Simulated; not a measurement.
Calculated with an electronic-structure code (gas phase, PBE0-D4/def2-TZVP geometries, no zero-point term in ΔE). CBS: MP2 limit from def2 TZ/QZ plus the TZ coupled-cluster correction, frozen cores. This one scheme is used for every species. One conformer a species, not always the lowest.

`NBC1N[SiH2]1` + `N=CO` → `NB/N=C/O` + `C1N[SiH2]1`  (ligand exchange at a B–C bond)

```tsv
species	SCS-MP2/def2-TZVPP energy (Eh)
`NBC1N[SiH2]1`	-465.36068
`N=CO`	-169.58345
`NB/N=C/O`	-250.29247
`C1N[SiH2]1`	-384.67151
```

Work out ΔE.

ΔE = (-250.29247) + (-384.67151) − (-465.36068) − (-169.58345) = -0.01985 Eh = -52.1 kJ/mol. CCSD(T)/CBS gives -48.4 kJ/mol.

Largest T1 diagnostic among the species: 0.015.

In def2-TZVPP, CCSD(T) changes the Hartree–Fock value by +15.0 kJ/mol (the triples alone add +1.3 kJ/mol) and MP2 changes it by +13.6 kJ/mol. The D4 term adds +3.4 kJ/mol with B3LYP and +2.0 kJ/mol with PBE0; it sums over pairs of atoms, weighted by their polarisabilities, and B3LYP, whose exchange is more repulsive, gets the larger term.

B3LYP here is the variant with VWN-RPA as its local correlation; programs differ in this.

Wall times of runs on species here (6 to 12 atoms): PBE0-D4/def2-TZVPP single point (4 runs), 0.85 to 3.6 s each; CCSD(T)/def2-TZVPP single point (4 runs), 8 s to 2.7 min each. They ran on 2 to 4 threads of Arm Neoverse V1 or Arm Neoverse V2. The hosts were shared with other jobs. The program was a development build.
